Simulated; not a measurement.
## Molecular dynamics of BClFH$_{5}$N$_{2}$

Input file:

```yaml
crystal:
  periodic: [false, false, false]
  atoms:
    - { symbol: B, position_ang: [-0.042481, 0.274748, -0.207469] }
    - { symbol: F, position_ang: [-0.097165, -0.247616, 1.42731] }
    - { symbol: "N", position_ang: [1.218352, 0.208913, -0.845942] }
    - { symbol: H, position_ang: [1.48008, -0.633751, -1.357348] }
    - { symbol: H, position_ang: [2.005285, 0.773372, -0.533647] }
    - { symbol: "N", position_ang: [-1.272601, -0.173619, -0.747674] }
    - { symbol: H, position_ang: [-2.09038, -0.292769, -0.151513] }
    - { symbol: H, position_ang: [-1.511901, 0.100024, -1.700496] }
    - { symbol: Cl, position_ang: [-0.032856, 2.242363, 0.797652] }
    - { symbol: H, position_ang: [-0.067333, 0.838834, 1.610727] }
basis:
  gaussian: { orbitals: def2-SVP }
hamiltonian:
  xc: pbe
  dispersion: d4
md:
  timestep: 0.5
  n_steps: 200
  ensemble: nve
  temperature: 300.0
  initial_velocities: maxwell_boltzmann
  seed: 8487
```

Command:

```bash
$ dft run input.yaml --threads 2 --pin off --max-ram 3072MiB --backend cpu --events-out ev --progress --plain --runs-dir out
```

It starts at the highest image of a converged band. Of that band: The profile has 3 maxima (images 2, 5, 7) with wells between them (images 3, 6): this band takes more than one step, which may be the mechanism or a detour left from its start path. A structure lower than the first end lies on the path between it and the top, so the climb from that side starts below the end, which may itself be a saddle point or a shallow side well. Neighbouring images differ by up to 1.3 eV, so the band resolves the path poorly. A vibrational analysis at the climbing image gives one clearly imaginary mode, 464i cm⁻¹: a first-order saddle point.

Output, in part (step lines, the closing report, with atoms numbered from 0):

```
md step     0: t =     0.00 fs  T =   300.0 K  F+E_penalty+E_count = -18959.03608186 eV  E_kin = 0.310224 eV  conserved = -18958.72585786 eV  (27 SCF iters)
[... lines left out ...]
Total energy: -18959.53837932 eV, -696.7501842032 hartree
Atom 0 at     0.045195     0.725865    -0.578075 Å, force     0.222271     0.660539     0.179902 eV/Å
Atom 1 at    -0.112505    -0.780467     2.324070 Å, force     0.151820    -0.588442     0.172489 eV/Å
Atom 2 at     1.343763     0.353201    -1.042060 Å, force    -0.917143    -0.569422    -0.542174 eV/Å
Atom 3 at     1.475798    -0.300658    -1.837989 Å, force    -0.163390     0.401447     0.656903 eV/Å
Atom 4 at     2.208801     0.802867    -0.756833 Å, force    -0.058078     0.145792     0.169896 eV/Å
Atom 5 at    -1.260434     0.251045    -0.898153 Å, force    -0.105376    -1.112523     0.076926 eV/Å
Atom 6 at    -2.031062     0.732273    -0.428031 Å, force     0.108963     0.038536    -0.070281 eV/Å
Atom 7 at    -1.514723    -0.744377    -1.028818 Å, force     0.413050     0.510142    -0.267515 eV/Å
Atom 8 at    -0.105663     2.175491     0.570602 Å, force     0.499479    -0.306540    -0.080920 eV/Å
Atom 9 at    -0.325438    -0.053573     1.793362 Å, force    -0.151596     0.820470    -0.295227 eV/Å
Dipole moment:     0.015754    -0.178762    -0.591695 e Å
```

The steps, from the saved trajectory:

```tsv
time (fs)	T (K)	potential energy less start (eV)	conserved less start (meV/atom)
0	300	0.000	0.00
3	255	0.047	0.05
6	215	0.088	0.06
9	209	0.094	0.01
12	152	0.153	0.06
15	127	0.180	0.06
18	150	0.155	0.01
21	105	0.202	0.07
24	95	0.212	0.03
27	77	0.231	0.03
30	88	0.220	0.08
33	158	0.147	0.01
36	197	0.107	0.03
39	252	0.050	0.06
42	315	-0.015	0.03
45	354	-0.056	0.01
48	387	-0.090	0.03
51	435	-0.139	0.04
54	517	-0.225	-0.03
57	523	-0.230	0.08
60	580	-0.289	0.02
63	621	-0.332	-0.02
66	602	-0.311	0.09
69	637	-0.348	0.02
72	689	-0.402	-0.01
75	735	-0.449	0.09
78	809	-0.526	0.01
81	860	-0.579	-0.01
84	872	-0.591	0.08
87	883	-0.603	0.01
90	865	-0.585	0.00
93	823	-0.540	0.09
96	822	-0.540	0.02
99	795	-0.513	-0.02
```

The run went to its last step. The conserved energy stayed within 0.095 meV per atom of its start (net change -0.043 meV per atom), so the integration is sound. The kinetic energy rose, since the run started high on the potential surface and went downhill. It ends in pieces (BClH4N2 + FH), so much of that is their flight and rotation, not heat. A run of 0.1 ps of so small a system gives no equilibrium averages. The orbitals stay closed-shell, which can raise the energy where a bond breaks towards radicals; this wasn't checked here.

Between its relaxed ends the band would form B1–Cl9, F2–H10 and break B1–F2, Cl9–H10. These pairs go: B1–Cl9 2.21 → 1.86 Å, F2–H10 1.10 → 0.92 Å, B1–F2 1.72 → 3.27 Å, Cl9–H10 1.62 → 2.55 Å. In the last frame they stand as after the step (other bonds may differ from the relaxed reactants and products). It ends as BClH4N2 + FH. Pairs count as bonded within 1.25 times the sum of covalent radii (0.12 Å more for H–H).

Last frame:

```xyz
10
Properties=species:S:1:pos:R:3
B 0.045 0.726 -0.578
F -0.113 -0.780 2.324
N 1.344 0.353 -1.042
H 1.476 -0.301 -1.838
H 2.209 0.803 -0.757
N -1.260 0.251 -0.898
H -2.031 0.732 -0.428
H -1.515 -0.744 -1.029
Cl -0.106 2.175 0.571
H -0.325 -0.054 1.793
```

Run time: 5.4 min on 2 threads of Arm Neoverse V1, with other jobs on the host, peak memory 0.14 GiB.
